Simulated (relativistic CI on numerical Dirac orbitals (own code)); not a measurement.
One change at a time: Hs XLII

Base calculation: Dirac-Coulomb-Breit CI, orbitals from a KLI potential per configuration, QED by a radiative potential, unscaled Slater integrals.

Configurations in the expansion (outside the closed core [Kr] 4d10): 4f14.5s2.5p5, 4f14.5s.5p6, 4f14.5s2.5p4.5d, 4f14.5s2.5p4.5f, 4f14.5s.5p5.5d, 4f14.5s2.5p4.5g, 4f14.5s.5p5.5f, 4f14.5s2.5p3.5d.5f, 4f14.5s.5p5.5g, 4f14.5s2.5p4.6s, 4f13.5s2.5p6, 4f14.5p6.5d, 4f14.5s.5p4.5d2, 4f14.5s2.5p4.6p, 4f14.5p6.5f, 4f14.5s2.5p3.5f.6s, 4f14.5p6.6s, 4f14.5s.5p4.5d.6s, 4f14.5s2.5p4.6d, 4f14.5s.5p5.6s, 4f13.5s2.5p5.5d, 4f14.5s2.5p3.5f.5g, 4f14.5p6.5g, 4f14.5s.5p4.5d.5g, 4f14.5p5.5d2, 4f14.5p4.5d3, 4f14.5p4.5d2.5f, 4f14.5p4.5d2.5g, 4f14.5s2.5p3.5d.6s, 4f14.5s2.5p2.5d2.6s, 4f14.5s2.5p2.5d.5f.6s, 4f14.5s.5p3.5d2.6s, 4f14.5s2.5p2.5d.5g.6s, 4f14.5s.5p3.5d.5f.6s, 4f14.5s2.5p3.6s2, 4f14.5s2.5p2.5d.6s2, 4f14.5s2.5p2.5f.6s2, 4f14.5s.5p3.5d.6s2, 4f14.5s2.5p2.5g.6s2, 4f14.5s.5p3.5f.6s2. Double excitations out of closed p, d and f shells are left out; levels of such configurations are missing from the list, as are those of other unlisted configurations, and high levels can miss mixing partners. These lack a partner that the ground configuration has and come out too high: 4f14.5s2.5p4.6s, 4f13.5s2.5p6, 4f14.5s2.5p4.6p, 4f14.5s2.5p4.6d, 4f13.5s2.5p5.5d.

The lowest level and the first level of each name with at least 55 % of one term (blank where a level has no safe partner in the second run):

| Level | Base (eV) | Shift (eV) |
| --- | --- | --- |
| 4f14.5s2.5p5 2P°_3/2 | 0.000 | 0.000 |
| 4f14.5s2.5p4.5d 2D_3/2 | 160.576 | +0.416 |
| 4f14.5s2.5p4.5d 4F_9/2 | 184.668 | +0.352 |
| 4f14.5s2.5p4.5d 2P_1/2 | 188.270 | +0.364 |
| 4f14.5s2.5p5 2P°_1/2 | 203.413 | +0.030 |
| 4f14.5s.5p6 2S_1/2 | 310.490 | +1.406 |
| 4f14.5s2.5p4.5d 4D_1/2 | 348.013 | +0.459 |
| 4f14.5s2.5p4.5d 2G_7/2 | 356.013 | +0.456 |
| 4f14.5s2.5p4.5f 4D°_1/2 | 386.668 | +0.413 |
| 4f14.5s2.5p4.5d 2G_9/2 | 389.778 | +0.390 |
| 4f14.5s2.5p4.5f 4G°_11/2 | 394.925 | +0.361 |
| 4f14.5s2.5p4.5f 2F°_7/2 | 402.062 | +0.370 |
| 4f14.5s.5p5.5d 4P°_1/2 | 458.798 | +1.915 |
| 4f14.5s.5p5.5d 4P°_3/2 | 463.522 | +1.905 |

At this charge energies of transitions that change n are usually good to better than 1 %, and those within a shell (Δn = 0) to a few per cent.

Question: One thing was changed in a second run, which moved the levels as shown. Which?
A. P86 correlation estimate
B. QED terms removed
C. configuration mixing switched off
D. non-relativistic limit
E. Breit term removed

Answer: B. QED terms removed. QED shifts follow the density of s (and p1/2) electrons at the nucleus, so configurations move by their count of such electrons; where none moves, the smaller shifts of p3/2 electrons and of j = l + 1/2 against j = l − 1/2 set the pattern.

LS names give the leading component of a level, which can be under half, so a name can repeat, a term be missing and a line seem to break the LS rules.

Cost: of two timed runs behind this, the shorter needed 13 s of wall time and the longer 14 s, on one thread of Intel Xeon Platinum 8488C (Sapphire Rapids). The hosts were shared with other jobs, which can slow a run.
